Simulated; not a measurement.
Results of a calculation; reference values are marked as such.
Hg30+, 50 electrons, occupied as [Kr] 4d9.75 4f4 5f0.25 (fractional occupations, a model configuration). Level of theory: scalar-relativistic Kohn-Sham, BLYP, spin-polarised, spherical densities, finite nucleus; open shells are filled with parallel spins first (spin-orbit coupling, left out, can overturn this in heavy ions); Fermi nuclear charge, rms radius 5.4648 fm (a radial shooting solver on a logarithmic mesh with Libxc functionals).

Normalised radial functions P(r) = r R(r), r in bohr:

| r | 4d up | 4d down | 5f down |
|---|---|---|---|
| 0.001802 | 0.0002 | 0.0002 | 0.0000 |
| 0.002346 | 0.0003 | 0.0003 | 0.0000 |
| 0.003055 | 0.0006 | 0.0006 | 0.0000 |
| 0.003977 | 0.0013 | 0.0013 | 0.0000 |
| 0.005179 | 0.0025 | 0.0025 | 0.0000 |
| 0.006744 | 0.0051 | 0.0051 | 0.0000 |
| 0.008781 | 0.0103 | 0.0102 | 0.0001 |
| 0.01153 | 0.0207 | 0.0207 | 0.0002 |
| 0.01501 | 0.0404 | 0.0403 | 0.0006 |
| 0.01954 | 0.0768 | 0.0766 | 0.0015 |
| 0.02545 | 0.1415 | 0.1411 | 0.0038 |
| 0.03314 | 0.2498 | 0.2490 | 0.0093 |
| 0.04315 | 0.4165 | 0.4152 | 0.0219 |
| 0.05618 | 0.6434 | 0.6414 | 0.0492 |
| 0.07316 | 0.8959 | 0.8930 | 0.1044 |
| 0.09526 | 1.0759 | 1.0721 | 0.2056 |
| 0.124 | 1.0199 | 1.0155 | 0.3682 |
| 0.1615 | 0.5684 | 0.5644 | 0.5843 |
| 0.2103 | -0.2770 | -0.2790 | 0.7889 |
| 0.2739 | -1.2170 | -1.2155 | 0.8410 |
| 0.3566 | -1.7564 | -1.7541 | 0.5707 |
| 0.4643 | -1.6015 | -1.6019 | -0.0747 |
| 0.6046 | -0.9734 | -0.9766 | -0.8560 |
| 0.7873 | -0.3760 | -0.3795 | -1.2861 |
| 1.025 | -0.0832 | -0.0851 | -1.0678 |
| 1.335 | -0.0090 | -0.0094 | -0.4970 |
| 1.738 | -0.0004 | -0.0004 | -0.1168 |
| 2.263 | 0.0000 | 0.0000 | -0.0117 |

4d up: eigenvalue -1315.4 eV, 1 radial node at r = 0.195 bohr, <r> = 0.407 bohr, 90 % of the charge inside 0.597 bohr. 4d down: eigenvalue -1307.7 eV, 1 radial node at r = 0.195 bohr, <r> = 0.408 bohr, 90 % of the charge inside 0.598 bohr. 5f down (empty): eigenvalue -614.57 eV, 1 radial node at r = 0.453 bohr, <r> = 0.820 bohr, 90 % of the charge inside 1.18 bohr.

Time and hardware: the calculation behind this needed 0.28 s on one thread of Arm Neoverse N1. The host was shared, so the time is rough.
